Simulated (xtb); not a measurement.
CH₆ClNSi₃, SMILES Cl[Si@H]1C=N[SiH2][SiH2]1. All values are semi-empirical tight-binding results from xtb (GFN2-xTB unless named), good for trends rather than for accurate numbers. Geometry: GFN2-xTB. The structure was generated by enumeration; whether it is a known compound was not checked.

Optimised geometry:

Bonds (Å): Cl1–Si2 2.037, Si2–C3 1.936, Si2–Si6 2.326, Si2–H7 1.465, C3–N4 1.256, C3–H8 1.092, N4–Si5 1.742, Si5–Si6 2.336, Si5–H9 1.463, Si5–H10 1.463, Si6–H11 1.468, Si6–H12 1.469. Bond angles (°): Cl1–Si2–C3 105.0, Cl1–Si2–Si6 117.6, Cl1–Si2–H7 105.6, C3–Si2–Si6 96.0, C3–Si2–H7 105.4, Si6–Si2–H7 124.4, Si2–C3–N4 124.7, Si2–C3–H8 118.9, N4–C3–H8 116.3, C3–N4–Si5 125.6, N4–Si5–Si6 100.8, N4–Si5–H9 103.6, N4–Si5–H10 103.9, Si6–Si5–H9 118.9, Si6–Si5–H10 117.3, H9–Si5–H10 109.7, Si2–Si6–Si5 92.8, Si2–Si6–H11 114.2, Si2–Si6–H12 111.8, Si5–Si6–H11 117.0, Si5–Si6–H12 115.9, H11–Si6–H12 105.1.

```json
{
 "orbital_gap": "1.75 eV",
 "dipole_moment": "1.90 D",
 "zero_point_energy": "39.4 kcal/mol",
 "G − E(el) at 298.15 K (modified RRHO)": "17.9 kcal/mol",
 "static polarisability (D4 model)": "111.4 bohr³",
 "solvation energy, GFN2-xTB/ALPB(water)": "-2.0 kcal/mol",
 "solvation energy, GFN2-xTB/ALPB(chcl3)": "-6.0 kcal/mol"
}
```

Computed atomic charges and the Wiberg bond orders between heavy atoms:
charges (e) Cl1 -0.29, Si2 0.40, C3 -0.03, N4 -0.32, Si5 0.40, Si6 0.29, H7 -0.07, H8 0.03, H9 -0.10, H10 -0.10, H11 -0.10, H12 -0.11. Bond orders Cl1–Si2 1.05, Si2–C3 0.83, C3–N4 1.99, N4–Si5 1.06, Si2–Si6 0.85, Si5–Si6 0.82.
